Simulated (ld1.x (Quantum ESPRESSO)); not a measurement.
antimony: PAW pseudisation with PW91, scalar-relativistic reference atom.

The input file (ld1.x (Quantum ESPRESSO) 7.5):

```
&input
   title='Sb', zed=51., rel=1, dft='PW91', iswitch=3,
   config='[Kr] 4d10 5s2 5p1 5d-2',
   nld=3, rlderiv=2.70, eminld=-4.0, emaxld=5.0, deld=0.02
 /
 &inputp
   pseudotype=3, lpaw=.true., tm=.true., lloc=-1, rcloc=2.00,
   nlcc=.true., new_core_ps=.true.,
   which_augfun='BESSEL', rmatch_augfun=1.10,
   file_pseudopw='Sb.UPF', file_wfcaegen='ae.wfc', file_wfcncgen='nc.wfc', file_beta='beta', file_chi='chi', file_wfcusgen='us.wfc'
 /
6
5S  1  0   2.00   0.00  1.35  1.60  0.0
5S  1  0   0.00   2.45  1.35  1.60  0.0
5P  2  1   1.00   0.00  2.15  2.25  0.0
5P  2  1   0.00  -0.90  2.15  2.25  0.0
5D  3  2  -2.00   0.40  1.85  2.50  0.0
5D  3  2  -2.00   2.00  1.85  2.50  0.0
 &test
   configts(1)='5s2 5p1'
 /
```

Command:

```bash
ld1.x < Sb.in > Sb.out
```

Output (shortened: banner, matrices, multipoles, cross overlaps and the repeated all-electron block are left out):

```
[... start of the log left out ...]
     s(4P/4P) =  1.000000  <r> =   0.8518  <r2> =    0.8282  r(max) =   0.7639
     s(3D/3D) =  1.000000  <r> =   0.3054  <r2> =    0.1106  r(max) =   0.2449
     s(4D/4D) =  1.000000  <r> =   1.0250  <r2> =    1.2383  r(max) =   0.8442
     s(5S/5S) =  1.000000  <r> =   2.0854  <r2> =    4.8943  r(max) =   1.8325
     s(5P/5P) =  1.000000  <r> =   2.4957  <r2> =    7.0482  r(max) =   2.1558

     ------------------------ End of All-electron run ------------------------

     --------------------- Generating PAW atomic setup --------------------

      Generating local potential from pseudized AE potential:
      Matching radius rcloc =   2.0000

      Local pseudo, rcloc= 2.000 Estimated cut-off energy=     5.82 Ry

      Computing core charge for nlcc:

       r > 1.64 : true rho core
      Core charge pseudized with two Bessel functions
      Integrated core pseudo-charge :  13.92
      Wfc-us  5S rcutus= 1.597  Estimated cut-off energy=    47.06 Ry
      Wfc-us  5S rcutus= 1.597  Estimated cut-off energy=    22.22 Ry
      Wfc-us  5P rcutus= 2.266  Estimated cut-off energy=    14.74 Ry
      Wfc-us  5P rcutus= 2.266  Estimated cut-off energy=    15.76 Ry
      Wfc-us  5D rcutus= 2.505  Estimated cut-off energy=    18.48 Ry
      Wfc-us  5D rcutus= 2.505  Estimated cut-off energy=    22.71 Ry

     Required augmentation: BESSEL   radius:    1.100000
     Suggested rho cutoff for augmentation:  80.37 Ry

 %%%%%%%%%%%%%%%%%%%%%%%%%%%%%%%%%%%%%%%%%%%%%%%%%%%%%%%%%%%%%%%%%%%%%%%%%%%%%%
     Error in routine new_paw_hamiltonian (1):
     negative rho
 %%%%%%%%%%%%%%%%%%%%%%%%%%%%%%%%%%%%%%%%%%%%%%%%%%%%%%%%%%%%%%%%%%%%%%%%%%%%%%

     stopping ...
```

The run stopped because the spherical valence density built from the smooth waves and the augmentation charge turned negative at some radius.

The run took about 0.13 s on one core of a shared server CPU.
